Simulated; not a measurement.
`[SiH3]N[SiH](Cl)Cl` + `C1NCS1` → `[SiH3]N1CSC1` + `N[SiH](Cl)Cl`  (ligand exchange at the Si–N bond)

Program: an electronic-structure code. Geometries: PBE0-D4/def2-TZVP. ΔE: electronic, gas phase. CCSD(T)/CBS is the MP2 limit (def2-TZVPP, def2-QZVPP) plus CCSD(T) − MP2 in def2-TZVPP, frozen cores. Functionals use def2-TZVPP. B3LYP here is the variant with VWN-RPA as its local correlation; programs differ in this. Each species was taken in one conformer, which may not be the lowest.

`[SiH3]N[SiH](Cl)Cl`:

Cartesian coordinates in Å:
```
Si 0.667 -0.281 1.453
N -0.416 -0.435 0.105
Si -0.380 0.410 -1.366
Cl -0.740 -0.869 -2.920
Cl -1.817 1.867 -1.471
H -0.023 0.275 2.646
H 1.749 0.638 1.027
H 1.234 -1.604 1.822
H -1.209 -1.051 0.237
H 0.935 1.049 -1.533
```

`C1NCS1`:

Cartesian coordinates in Å:
```
C -0.623 -0.844 0.388
N -0.543 0.273 -0.549
C 0.862 0.621 -0.353
S 1.198 -0.975 0.474
H -1.110 -1.734 -0.018
H -1.059 -0.601 1.364
H -1.185 1.027 -0.344
H 1.421 0.762 -1.280
H 1.040 1.470 0.317
```

`[SiH3]N1CSC1`:

```xyz
12

Si   -0.003   -1.625    0.288
N     0.026    0.028   -0.182
C    -1.101    0.928   -0.352
S    -0.001    2.389   -0.387
C     1.110    0.982   -0.027
H    -1.120   -2.280   -0.441
H     1.307   -2.220   -0.082
H    -0.213   -1.847    1.751
H    -1.802    0.959    0.490
H    -1.657    0.780   -1.283
H     1.537    1.040    0.982
H     1.917    0.867   -0.756
```

`N[SiH](Cl)Cl`:

Z-matrix (Å, degrees):
```
Si
Cl 1 2.041
Cl 1 2.056 2 107.0
N 1 1.692 2 107.5 3 124.1
H 1 1.472 2 110.9 3 -115.5
H 4 1.007 1 120.6 2 -43.0
H 4 1.008 1 120.1 2 169.5
```

| level | ΔE (kJ/mol) |
| --- | --- |
| PBE0-D4 | 7.6 |
| B3LYP-D4 | 5.3 |
| ωB97X-V | 8.6 |
| r2SCAN | 8.0 |
| SCS-MP2/def2-QZVPP | 8.9 |
| HF/CBS(def2) | 10.5 |
| MP2/CBS(def2) | 7.9 |
| CCSD/CBS(def2) | 10.1 |

What does CCSD(T)/CBS give? (An estimate is asked.)

The program gave: +10.0 kJ/mol. The listed levels differ from it by -2.4, -4.7, -1.4, -2.0, -1.1, 0.5, -2.1, 0.1 kJ/mol.

Largest T1 diagnostic among the species: 0.011.

CCSD(T)/CBS has its own doubt, a few kJ/mol and more with outer-core shells, so smaller differences from it don't rank the levels.

Wall-clock times of runs on species here (7 to 12 atoms): PBE0-D4/def2-TZVPP single point (4 runs), 2.8 to 4.6 s each on 2 to 4 threads; wB97X-V/def2-TZVPP single point (4 runs), 6.5 to 11 s each on 2 to 4 threads; PBE0-D4/def2-TZVP relaxation (4 runs), 29 to 45 s each on 2 to 4 threads; CCSD(T)/def2-TZVPP single point (4 runs), 4.2 s to 3 min each on 2 to 4 threads, plus one NVIDIA H100 GPU for one of the runs. They ran on various AMD EPYC, Arm Neoverse and Intel Xeon processors. The hosts and some GPUs were shared with other jobs. The program was a development build.
